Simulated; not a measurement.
Input (CCSD(T,core; 1s of Na to Cl frozen)/cc-pwCVTZ):

Input:
```yaml
crystal:
  periodic: [false, false, false]
  atoms:
    - {symbol: Si, position_ang: [-0.00897005, -0.01185831, 1.03191828]}
    - {symbol: Cl, position_ang: [1.13086683, 1.29297351, -0.40030734]}
    - {symbol: Cl, position_ang: [-1.12347973, -1.28320784, -0.44950771]}
basis:
  gaussian:
    orbitals: cc-pwCVTZ.json
total_charge: -1
magnetization: {spin_polarized: true, initial_magnetization: 1}
correlation: {method: ccsd_t, frozen_orbitals: {Cl: 1, Si: 1}}
```

From its output:

```
mean field evaluation 1: about -32872.8638 eV, gradient 1.1e1 eV
mean field evaluation 2: about -32872.8700 eV, gradient 1.1e1 eV
mean field evaluation 4: about -32873.7130 eV, gradient 1.6e0 eV
mean field evaluation 8: about -32873.7702 eV, gradient 1.6e-1 eV
mean field evaluation 16: about -32873.7513 eV, gradient 6.6e-1 eV
mean field evaluation 32: about -32871.0740 eV, gradient 1.5e-3 eV
mean field evaluation 64: about -32870.6708 eV, gradient 6.0e-1 eV
mean field -32873.77123653 eV, -1208.0888103002 hartree, gradient 8.3e-6 eV, S^2 0.788339; 2 other end points of the search recorded, 0 dependent functions left out
determinant -32873.77123653 eV, -1208.0888103002 hartree, with singles and doubles -32909.80284820 eV, -1209.4129476058 hartree
determinant -32871.07399765 eV, -1207.9896885995 hartree, with singles and doubles -32907.39717631 eV, -1209.3245407945 hartree
determinant -32870.67923979 eV, -1207.9751815157 hartree, with singles and doubles -32907.13414755 eV, -1209.3148746658 hartree
3 core orbitals not correlated
reference -32873.77123653 eV, -1208.0888103002 hartree; 22, 21 occupied and 152, 153 virtual orbitals, 1052 factors
Unfinished report: …
Error: with its amplitudes the run needs 2.53 GiB of memory by its plan, which may be too low or too high, and 2.50 GiB are given; with 4 as "diis_vectors", this plan would fit. The run may then fail to converge or may end on another solution, and other counts may fit too
```

The run crashed.
